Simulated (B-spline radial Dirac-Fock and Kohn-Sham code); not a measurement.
**X-ray scattering factor of Cm⁵⁵⁺**

System: the Cm⁵⁵⁺ ion, configuration [Kr] 4d5.

Method: Dirac-Fock orbitals of the configuration average with a finite nucleus. Computed with a B-spline atomic structure program. f₀ is the Fourier transform of the spherical electron density, S the Waller-Hartree incoherent function, and s = sin θ/λ.

```
s (Å⁻¹)      f₀       S
      0  41.000   0.000
   0.05  40.970   0.026
   0.06  40.957   0.038
   0.08  40.923   0.068
    0.1  40.880   0.106
   0.12  40.827   0.152
   0.15  40.730   0.237
   0.19  40.569   0.377
   0.24  40.315   0.597
    0.3  39.939   0.922
   0.38  39.319   1.448
   0.48  38.373   2.237
    0.6  37.020   3.336
   0.75  35.069   4.862
   0.94  32.337   6.904
   1.18  28.772   9.455
   1.48  24.608  12.413
   1.86  20.326  15.722
   2.33  16.637  19.171
   2.93  13.545  22.598
   3.67  10.647  25.754
   4.61   7.766  28.846
   5.78   5.708  31.754
```

f₀ starts at the number of electrons, 41, and has fallen to half at s ≈ 1.84 Å⁻¹. The sum of ⟨r²⟩ over the electrons is 1.636 bohr².
